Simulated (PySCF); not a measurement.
**N 1s core levels and what the atom is bonded to**

Gas-phase molecules, one conformer each, relaxed by PBE0-D3(BJ)/def2-SVP with no frequency check. Core levels by delta-SCF with SCAN, pcX-2 on the ionised atom and pcseg-1 elsewhere, spin-free X2C; energies from the vacuum level.

```json
{"structure (SMILES)": "[SiH3]OB1NBNBN1", "N bonded to": "2 B + 1 H", "mean electronegativity of these (Pauling)": "2.09", "N 1s (eV)": "404.45"}
{"structure (SMILES)": "[NH2][Ge]([OH])([OH])[O]B(O)O", "N bonded to": "1 Ge + 2 H", "mean electronegativity of these (Pauling)": "2.14", "N 1s (eV)": "404.97"}
{"structure (SMILES)": "NB1NBNBN1", "N bonded to": "1 B + 2 H", "mean electronegativity of these (Pauling)": "2.15", "N 1s (eV)": "404.79"}
{"structure (SMILES)": "FC(F)(F)N1BNBNB1", "N bonded to": "2 B + 1 C", "mean electronegativity of these (Pauling)": "2.21", "N 1s (eV)": "405.64"}
{"structure (SMILES)": "C[NH][Ge]([OH])([OH])[OH]", "N bonded to": "1 C + 1 Ge + 1 H", "mean electronegativity of these (Pauling)": "2.25", "N 1s (eV)": "?"}
{"structure (SMILES)": "CN(C)B1NBNBN1", "N bonded to": "1 B + 2 C", "mean electronegativity of these (Pauling)": "2.38", "N 1s (eV)": "404.41"}
```

Problem. Fit a straight line to the complete rows and predict the core level of N in C[NH][Ge]([OH])([OH])[OH], bonded to 1 C + 1 Ge + 1 H.

Solution. E = 406.217 − 0.6223·χ (5 points, rms 0.44 eV, correlation -0.140). At 2.25 this gives 404.82 eV; the calculation itself gave 404.69 eV, so the fit is off by 0.13. The points scatter widely, so the line says little.

For scale, for C[NH][Ge]([OH])([OH])[OH]: the job took 32 s on 1 thread of Intel Xeon 6975P-C (x86_64), shared host, peak memory 0.6 GiB, launched as `OMP_NUM_THREADS=1 python cluster_run.py task.json out`.
